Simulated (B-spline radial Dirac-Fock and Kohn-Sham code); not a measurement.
X-ray form factors of nobelium in several charge states

The computed values come from a radial B-spline solver: Dirac-Fock orbitals of the configuration average with a finite nucleus.

Configurations: No⁷⁹⁺ [Ar] 3d5; No⁸⁰⁺ [Ar] 3d4; No⁸²⁺ [Ar] 3d2. The first column is f₀ of No⁷⁹⁺, the others are differences from it.

```tsv
s (Å⁻¹)	No⁷⁹⁺	Δ No⁸⁰⁺	Δ No⁸²⁺
0	23.000	-1.000	-3.000
0.1	22.982	-0.999	-2.996
0.2	22.929	-0.995	-2.985
0.3	22.842	-0.989	-2.967
0.4	22.720	-0.980	-2.942
0.5	22.564	-0.969	-2.910
0.7	22.157	-0.941	-2.826
0.9	21.630	-0.904	-2.718
1.1	20.997	-0.860	-2.589
1.4	19.883	-0.784	-2.363
```
